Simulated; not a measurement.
The numbers below are computed, except where a source is named.
A nucleus of charge 93.6 with 93 electrons, 93 electrons, occupied as [Rn] 5f6 7s1. Level of theory: Dirac Kohn-Sham, PBE, spin-unpolarised, spherical densities, finite nucleus; open shells fill j = l - 1/2 first; Fermi nuclear charge, rms radius 5.8948 fm (a radial shooting solver on a logarithmic mesh with Libxc functionals).

Unscreened Slater integrals over Kohn-Sham orbitals (eV). Large and small components are both included. Empty in this configuration: 5f7/2.

integral,value
"F0(5f5/2,5f5/2)",16.953
"F2(5f5/2,5f5/2)",8.0356
"F4(5f5/2,5f5/2)",5.1342
"F0(5f5/2,7s1/2)",7.6336
"G3(5f5/2,7s1/2)",0.60415
"F0(5f5/2,6p3/2)",14.217
"F2(5f5/2,6p3/2)",6.3139
"G2(5f5/2,6p3/2)",4.4893
"G4(5f5/2,6p3/2)",3.2204
"F0(5f5/2,6p1/2)",15.695
"G2(5f5/2,6p1/2)",5.7818
"F0(5f5/2,5f7/2)",16.503
"F2(5f5/2,5f7/2)",7.7719
"F4(5f5/2,5f7/2)",4.9540
"G2(5f5/2,5f7/2)",7.7621
"G4(5f5/2,5f7/2)",4.9494
"G6(5f5/2,5f7/2)",3.5938
"F0(7s1/2,7s1/2)",6.0904
"F0(7s1/2,6p3/2)",7.4754
"G1(7s1/2,6p3/2)",0.87765
"F0(7s1/2,6p1/2)",7.5980
"G1(7s1/2,6p1/2)",0.48152
"F0(7s1/2,5f7/2)",7.5790
"G3(7s1/2,5f7/2)",0.68222
"F0(6p3/2,6p3/2)",12.994
"F2(6p3/2,6p3/2)",7.0629
"F0(6p3/2,6p1/2)",13.898
"G2(6p3/2,6p1/2)",7.0857
"F0(6p3/2,5f7/2)",13.943
"F2(6p3/2,5f7/2)",6.2638
"G2(6p3/2,5f7/2)",4.5776
"G4(6p3/2,5f7/2)",3.2607
"F0(6p1/2,6p1/2)",15.103
"F0(6p1/2,5f7/2)",15.345
"G4(6p1/2,5f7/2)",4.0690
"F0(5f7/2,5f7/2)",16.076
"F2(5f7/2,5f7/2)",7.5318
"F4(5f7/2,5f7/2)",4.7914
"F6(5f7/2,5f7/2)",3.4756

Run time: the run behind this took 0.19 s of wall time on one thread (processor not recorded).
